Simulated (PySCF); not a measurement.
Chain-length series, n-germane methyl/methyl (end groups after the name). Isolated molecules, 0 K electronic values unless said otherwise. One relaxed conformer stands for each flexible species; it need not be the lowest. Strings in code marks are SMILES.

Method: PBE-D3(BJ)/def2-TZVP // PBE0-D3(BJ)/def2-SVP (PySCF). Excitations are Tamm–Dancoff values on a coarser integration grid. The basis has no diffuse functions, so Rydberg states are missing or too high.

```json
[
 {"n": "2", "species": "`[CH3][GeH2][GeH2][CH3]` (C–Ge–Ge–C torsion 179°)", "T1 excitation (TDA) (eV)": "5.78"},
 {"n": "3", "species": "`[CH3][GeH2][GeH2][GeH2][CH3]` (C–Ge–Ge–Ge torsion 180°, Ge–Ge–Ge–C torsion 180°)", "T1 excitation (TDA) (eV)": "5.52"},
 {"n": "4", "species": "`[CH3][GeH2][GeH2][GeH2][GeH2][CH3]`", "T1 excitation (TDA) (eV)": "5.00"},
 {"n": "5", "species": "`[GeH2]([GeH2][GeH2][GeH2][CH3])[GeH2][CH3]`", "T1 excitation (TDA) (eV)": "4.63"},
 {"n": "6", "species": "`[GeH2]([GeH2][GeH2][GeH2][CH3])[GeH2][GeH2][CH3]`", "T1 excitation (TDA) (eV)": "4.38"}
]
```

Task: Fit the T1 excitation (TDA) to a + b/n by least squares and give the limit of the infinite chain.

Result: a = 3.85 eV and b = 4.18 eV, with a largest residual of 0.28 eV. The limit a is a rough one, since the points don't lie on a straight line in 1/n: the values at n = 2 and n = 6 fall below the fit and that at n = 3 above it.
